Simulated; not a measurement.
Born–Oppenheimer molecular dynamics of C₂H₆GeO₂ (11 atoms, charge 0, multiplicity 1). It starts at the highest image of a converged band. Of that band: Beside the main top the profile has a ripple of under 15 meV (maxima at images 3, 9), which may be a very shallow well or noise. A structure lower than the last end lies on the path between it and the top, so the climb from that side starts below the end, which may itself be a saddle point or a shallow side well. Neighbouring images differ by up to 2.6 eV, so the band resolves the path poorly. A vibrational analysis at the climbing image gives one clearly imaginary mode, 1251i cm⁻¹: a first-order saddle point.

All numbers below come from RKS B3LYP-D4/def2-SVP.

```yaml
ensemble: NVE (velocity Verlet)
time_step: 0.5 fs
steps_asked: 200
starting_velocities_drawn_for: 300 K
seed: 7598
```

Frames 0.5 fs apart, positions in Å, forces in eV/Å.

Velocities at 15.0 fs (Å/ps):

```
Ge -2.76 0.87 1.20
O -5.30 4.62 2.58
C 12.11 -13.45 -5.38
C 6.95 -3.22 -8.76
O 4.98 3.59 0.47
H 1.29 9.48 3.24
H -1.11 -13.04 18.51
H -4.26 7.18 -0.93
H -33.66 9.35 37.56
H 5.40 -5.90 -13.10
H 9.38 -1.27 -11.75
```

```xyz
11
Properties=species:S:1:pos:R:3:forces:R:3 time_fs=15.0 energy_less_start_eV=-0.268 T=532
Ge -1.693 0.494 0.722 -0.43 -0.01 -0.53
O 0.023 0.597 1.180 1.14 -2.34 1.84
C 1.460 -0.717 0.202 1.19 0.20 -1.19
C 1.460 -0.488 -1.300 -0.17 -0.18 0.61
O 2.366 0.085 -0.319 -0.47 -0.69 0.39
H -2.586 1.333 1.650 0.01 0.05 0.12
H -1.700 1.097 -0.710 -0.18 -0.15 0.15
H -2.105 -0.994 0.769 -0.09 0.03 -0.09
H 0.403 -0.339 1.592 -1.00 2.95 -1.38
H 0.796 0.229 -1.792 -0.08 0.03 0.14
H 1.884 -1.283 -1.925 0.08 0.10 -0.05
11
Properties=species:S:1:pos:R:3:forces:R:3 time_fs=15.5 energy_less_start_eV=-0.286 T=547
Ge -1.694 0.494 0.723 -0.48 0.00 -0.38
O 0.020 0.599 1.182 1.16 -2.40 1.89
C 1.466 -0.723 0.199 1.19 0.31 -1.24
C 1.464 -0.490 -1.305 -0.12 -0.17 0.67
O 2.369 0.086 -0.319 -0.57 -0.80 0.33
H -2.585 1.338 1.652 0.02 0.03 0.10
H -1.701 1.090 -0.701 -0.17 -0.07 -0.01
H -2.107 -0.990 0.769 -0.10 -0.01 -0.08
H 0.385 -0.331 1.609 -0.95 2.96 -1.42
H 0.799 0.226 -1.798 -0.07 0.03 0.17
H 1.889 -1.283 -1.931 0.09 0.12 -0.03
11
Properties=species:S:1:pos:R:3:forces:R:3 time_fs=16.0 energy_less_start_eV=-0.329 T=584
Ge -1.696 0.495 0.724 -0.52 0.01 -0.22
O 0.018 0.600 1.183 1.10 -2.30 1.87
C 1.472 -0.730 0.196 1.20 0.40 -1.28
C 1.467 -0.491 -1.309 -0.07 -0.15 0.71
O 2.371 0.088 -0.319 -0.65 -0.90 0.27
H -2.584 1.343 1.654 0.03 0.00 0.08
H -1.702 1.083 -0.691 -0.17 0.00 -0.18
H -2.110 -0.987 0.768 -0.11 -0.05 -0.06
H 0.365 -0.315 1.623 -0.85 2.82 -1.37
H 0.801 0.223 -1.804 -0.06 0.02 0.20
H 1.894 -1.284 -1.937 0.11 0.14 -0.01
11
Properties=species:S:1:pos:R:3:forces:R:3 time_fs=16.5 energy_less_start_eV=-0.391 T=636
Ge -1.697 0.495 0.724 -0.56 0.02 -0.06
O 0.016 0.602 1.185 0.96 -2.01 1.73
C 1.479 -0.737 0.193 1.19 0.49 -1.31
C 1.470 -0.493 -1.313 -0.03 -0.13 0.74
O 2.374 0.089 -0.318 -0.71 -0.99 0.20
H -2.584 1.348 1.656 0.04 -0.02 0.05
H -1.704 1.077 -0.682 -0.17 0.08 -0.34
H -2.113 -0.983 0.767 -0.12 -0.09 -0.05
H 0.342 -0.293 1.633 -0.67 2.48 -1.21
H 0.804 0.220 -1.810 -0.05 0.01 0.23
H 1.899 -1.284 -1.943 0.12 0.16 0.01
11
Properties=species:S:1:pos:R:3:forces:R:3 time_fs=17.0 energy_less_start_eV=-0.457 T=692
Ge -1.699 0.495 0.725 -0.60 0.04 0.10
O 0.014 0.603 1.188 0.72 -1.46 1.45
C 1.486 -0.743 0.189 1.18 0.56 -1.32
C 1.474 -0.495 -1.317 0.02 -0.11 0.76
O 2.376 0.091 -0.318 -0.77 -1.06 0.13
H -2.583 1.353 1.658 0.06 -0.05 0.03
H -1.706 1.070 -0.674 -0.16 0.16 -0.50
H -2.116 -0.980 0.766 -0.12 -0.13 -0.03
H 0.319 -0.265 1.641 -0.41 1.87 -0.89
H 0.806 0.217 -1.815 -0.04 0.00 0.25
H 1.905 -1.283 -1.949 0.13 0.18 0.02
11
Properties=species:S:1:pos:R:3:forces:R:3 time_fs=17.5 energy_less_start_eV=-0.507 T=733
Ge -1.700 0.496 0.725 -0.63 0.06 0.24
O 0.012 0.604 1.190 0.37 -0.58 0.95
C 1.493 -0.749 0.185 1.15 0.62 -1.31
C 1.477 -0.497 -1.321 0.06 -0.10 0.77
O 2.378 0.092 -0.318 -0.80 -1.12 0.07
H -2.582 1.357 1.661 0.07 -0.07 0.01
H -1.708 1.064 -0.667 -0.16 0.22 -0.65
H -2.119 -0.977 0.765 -0.12 -0.16 -0.01
H 0.294 -0.233 1.647 -0.04 0.94 -0.37
H 0.808 0.215 -1.819 -0.04 -0.01 0.28
H 1.911 -1.282 -1.955 0.14 0.19 0.03
11
Properties=species:S:1:pos:R:3:forces:R:3 time_fs=18.0 energy_less_start_eV=-0.515 T=739
Ge -1.702 0.496 0.726 -0.65 0.08 0.36
O 0.010 0.605 1.193 -0.07 0.64 0.21
C 1.500 -0.755 0.181 1.11 0.66 -1.27
C 1.481 -0.498 -1.324 0.09 -0.08 0.77
O 2.380 0.093 -0.317 -0.82 -1.16 0.00
H -2.581 1.362 1.663 0.08 -0.09 -0.02
H -1.711 1.058 -0.662 -0.15 0.28 -0.76
H -2.123 -0.975 0.764 -0.12 -0.19 0.00
H 0.269 -0.198 1.651 0.42 -0.34 0.38
H 0.810 0.212 -1.823 -0.04 -0.01 0.29
H 1.917 -1.281 -1.961 0.15 0.20 0.04
11
Properties=species:S:1:pos:R:3:forces:R:3 time_fs=18.5 energy_less_start_eV=-0.470 T=701
Ge -1.703 0.497 0.726 -0.67 0.10 0.44
O 0.008 0.606 1.195 -0.57 2.11 -0.74
C 1.508 -0.762 0.177 1.05 0.69 -1.22
C 1.484 -0.500 -1.328 0.13 -0.06 0.77
O 2.382 0.094 -0.317 -0.82 -1.19 -0.06
H -2.579 1.366 1.665 0.09 -0.11 -0.04
H -1.714 1.053 -0.658 -0.14 0.32 -0.85
H -2.127 -0.972 0.763 -0.11 -0.20 0.02
H 0.244 -0.164 1.657 0.94 -1.87 1.33
H 0.812 0.209 -1.825 -0.04 -0.01 0.30
H 1.924 -1.279 -1.966 0.16 0.21 0.04
11
Properties=species:S:1:pos:R:3:forces:R:3 time_fs=19.0 energy_less_start_eV=-0.391 T=636
Ge -1.705 0.497 0.727 -0.69 0.13 0.48
O 0.006 0.607 1.198 -0.99 3.50 -1.73
C 1.516 -0.767 0.172 0.97 0.71 -1.15
C 1.488 -0.502 -1.331 0.16 -0.04 0.76
O 2.383 0.094 -0.316 -0.81 -1.19 -0.12
H -2.578 1.370 1.667 0.09 -0.13 -0.05
H -1.718 1.048 -0.656 -0.14 0.34 -0.89
H -2.131 -0.971 0.762 -0.11 -0.21 0.03
H 0.223 -0.135 1.665 1.39 -3.31 2.31
H 0.814 0.206 -1.828 -0.05 -0.01 0.31
H 1.931 -1.276 -1.972 0.17 0.21 0.04
11
Properties=species:S:1:pos:R:3:forces:R:3 time_fs=19.5 energy_less_start_eV=-0.332 T=588
Ge -1.706 0.498 0.728 -0.71 0.16 0.48
O 0.004 0.609 1.200 -1.20 4.32 -2.43
C 1.524 -0.773 0.167 0.89 0.70 -1.06
C 1.491 -0.504 -1.334 0.19 -0.02 0.75
O 2.385 0.095 -0.316 -0.79 -1.19 -0.18
H -2.576 1.374 1.670 0.09 -0.14 -0.07
H -1.722 1.045 -0.657 -0.13 0.35 -0.89
H -2.135 -0.970 0.761 -0.10 -0.21 0.04
H 0.204 -0.113 1.679 1.63 -4.17 2.99
H 0.815 0.203 -1.829 -0.06 0.00 0.32
H 1.938 -1.274 -1.978 0.18 0.21 0.04
11
Properties=species:S:1:pos:R:3:forces:R:3 time_fs=20.0 energy_less_start_eV=-0.343 T=598
Ge -1.708 0.498 0.728 -0.72 0.18 0.44
O 0.001 0.611 1.202 -1.11 4.18 -2.52
C 1.532 -0.779 0.162 0.80 0.68 -0.95
C 1.495 -0.506 -1.337 0.21 0.00 0.74
O 2.386 0.095 -0.316 -0.75 -1.16 -0.23
H -2.574 1.377 1.672 0.08 -0.15 -0.08
H -1.726 1.042 -0.660 -0.12 0.34 -0.85
H -2.140 -0.969 0.760 -0.09 -0.20 0.05
H 0.190 -0.102 1.700 1.58 -4.07 3.06
H 0.817 0.200 -1.830 -0.07 0.00 0.31
H 1.946 -1.270 -1.983 0.19 0.20 0.04
11
Properties=species:S:1:pos:R:3:forces:R:3 time_fs=20.5 energy_less_start_eV=-0.423 T=663
Ge -1.710 0.499 0.729 -0.74 0.20 0.35
O -0.001 0.614 1.204 -0.78 3.14 -1.92
C 1.540 -0.785 0.157 0.71 0.64 -0.84
C 1.498 -0.507 -1.340 0.23 0.01 0.71
O 2.388 0.095 -0.315 -0.69 -1.12 -0.29
H -2.572 1.381 1.673 0.06 -0.15 -0.08
H -1.730 1.040 -0.665 -0.12 0.31 -0.77
H -2.145 -0.969 0.759 -0.09 -0.18 0.06
H 0.179 -0.100 1.729 1.29 -3.06 2.44
H 0.818 0.198 -1.830 -0.08 0.01 0.31
H 1.954 -1.266 -1.989 0.19 0.19 0.03
```

Of the whole run (100 fs, mean temperature of the second half 604 K): The conserved energy stayed within 0.46 meV per atom of its start (net change -0.084 meV per atom), so the integration is sound. The system heated up, since it started high on the potential surface and ran downhill. A run of 0.1 ps of so small a system gives no equilibrium averages. The orbitals stay closed-shell, which can raise the energy where a bond breaks towards radicals; this wasn't checked here.

Run time: 4.1 min on 2 threads of AMD EPYC 9R45 96-Core Processor (Zen 5), on a shared host, peak memory 0.33 GiB.
